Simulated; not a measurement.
Reactions of `O[SiH](O)[SiH](Cl)Cl`.

Computed with an electronic-structure code on PBE0-D4/def2-TZVP structures; ΔE is electronic, products minus reactants. CCSD(T)/CBS adds triple-zeta CCSD(T) − MP2 to the extrapolated MP2 energy (def2 sets, frozen cores). This one scheme is used for every species. No spin–orbit coupling; open shells (•) take unrestricted orbitals. Each species was taken in one conformer, which may not be the lowest.

Task: Order these by ΔE at CCSD(T)/CBS, lowest first. (Best estimate.)
A. `O[SiH](O)[SiH](Cl)Cl` + `CCCF` → `O[SiH2][SiH](Cl)Cl` + `CC(O)CF`
B. `O[SiH](O)[SiH](Cl)Cl` → `Cl[SiH]Cl`• + `O[SiH]O`•
C. `O[SiH](O)[SiH](Cl)Cl` → `O[Si@@H](Cl)[Si@@H](O)Cl`
D. `O[SiH](O)[SiH](Cl)Cl` + `O[SiH](F)CCl` → `O[SiH](O)C[SiH](O)F` + `Cl[SiH](Cl)Cl`
E. `O[SiH](O)[SiH](Cl)Cl` + `N[SiH](O)O` → `O[SiH](O)N[SiH](Cl)Cl` + `O[SiH2]O`
F. `O[SiH](O)[SiH](Cl)Cl` + `C[CH2][Al]([Cl])[Cl]` → `O[SiH](Cl)[SiH](Cl)Cl` + `C[CH2][Al]([OH])[Cl]`

Result: D (-220.3 kJ/mol), E (-87.6 kJ/mol), C (+0.4 kJ/mol), F (+26.1 kJ/mol), A (+178.3 kJ/mol), B (+342.7 kJ/mol).

Largest T1 diagnostic: 0.015, for `O[SiH]O`•.

Wall times of runs on species here: PBE0-D4/def2-TZVP vibrational analysis (11 runs), 27 s to 3.2 min each. They ran on 2 to 4 threads of various AMD EPYC, Arm Neoverse and Intel Xeon processors (where recorded). Some shared hosts; development build.
